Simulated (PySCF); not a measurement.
Numbering as in the mapped SMILES `[CH3:1][N:2]([SiH3:3])[SiH2:4][OH:5]`. Each H is labelled by its parent atom.

Theoretical values (PySCF): coordinates at the PBE0-D3(BJ)/def2-SVP level, σ from GIAO-PBE/pcSseg-2. In vacuum, non-relativistic, one averaged value for each set of equivalent atoms, one computed conformer.

Shifts are taken against calculated references (same method and geometry level): ¹³C (σ = 179.39 ppm) and ¹H (σ = 31.18 ppm) and ²⁹Si (σ = 323.43 ppm) vs TMS; NH3 for ¹⁵N (σ = 261.04 ppm); H2O for ¹⁷O (σ = 327.88 ppm).

| atoms | nucleus | count | δ (ppm) |
| --- | --- | --- | --- |
| H(Si3) | ¹H | 3 | ? |
| H(Si4) | ¹H | 2 | 5.13 |
| Si3 | ²⁹Si | 1 | -49.7 |
| N2 | ¹⁵N | 1 | 51.4 |
| H(C1) | ¹H | 3 | 2.92 |
| H(O5) | ¹H | 1 | 1.36 |
| C1 | ¹³C | 1 | ? |
| Si4 | ²⁹Si | 1 | ? |
| O5 | ¹⁷O | 1 | 74.9 |

Complete the table.

## Answers


- C1: 39.1 ppm, methyl carbon bonded to N; pulled downfield by the heteroatom
- H(Si3): 4.92 ppm, hydrogen on a silicon bonded to N
- Si4: -17.1 ppm, silicon bonded to N, O, 2 H

OH/NH shifts are gas-phase values; hydrogen bonding in solution moves them, usually downfield. Shifts are as computed, not scaled to solution data. Of 1309 compounds with measured shifts, 239 miss one by over three times the rms of a fit or turn the order of signals round; such compounds aren't used in these exercises. Experimental scales use liquid or dissolved standards, which lie at an offset from isolated NH3 (liquid NH3: subtract about 20 ppm) and H2O (liquid H2O: subtract about 36 ppm).

Cost: the PBE/pcSseg-2 NMR shielding run behind this (14 atoms in its input) took 49 s (wall time) on one thread of Arm Neoverse V2, with a peak memory of 1.1 GiB. The host was shared with other jobs, which can slow a run.
